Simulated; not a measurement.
F7+, configuration [He].

Method: scalar-relativistic Kohn-Sham, exchange-only LDA, spin-polarised, spherical densities, finite nucleus; Fermi nuclear charge, rms radius 2.8976 fm; computed with a radial shooting solver on a logarithmic mesh with Libxc functionals.

Energy parts (hartree):
total: -74.80219
kinetic: 74.95529
electron-nucleus: -155.89233
Hartree: 10.75014
exchange: -4.61529

Orbitals (lengths in bohr, moments of r in powers of bohr; <r^-3> diverges for s and p1/2; r(90%) holds 90 % of the orbital's charge):
orbital,occ.,eigenvalue (hartree),<r^-3>,r(90%),<1/r>,<r>
1s,2,-32.79524,-,0.312,8.661,0.1750
2s,0,-7.01254,-,1.16,1.967,0.7557
2p,0,-6.61373,19.57,1.06,1.916,0.6584

The highest occupied level is 1s at -892.40 eV. Summed over all electrons, <r^2> = 0.08232 bohr^2, which gives a Langevin (diamagnetic) susceptibility term of -0.0652 x 10^-6 cm^3/mol. The density falls to 0.001 e/bohr^3 at r = 0.76 bohr. For comparison, the ionisation energy in NIST's Atomic Spectra Database is 953.90 eV (theoretical). In exact Kohn-Sham theory the highest level is minus the ionisation energy, but local and semilocal functionals leave it too shallow, through self-interaction and a potential that decays too fast; potentials with the right tail come closer.

Timing: the run behind this took 0.04 s of wall time on one thread (processor not recorded).
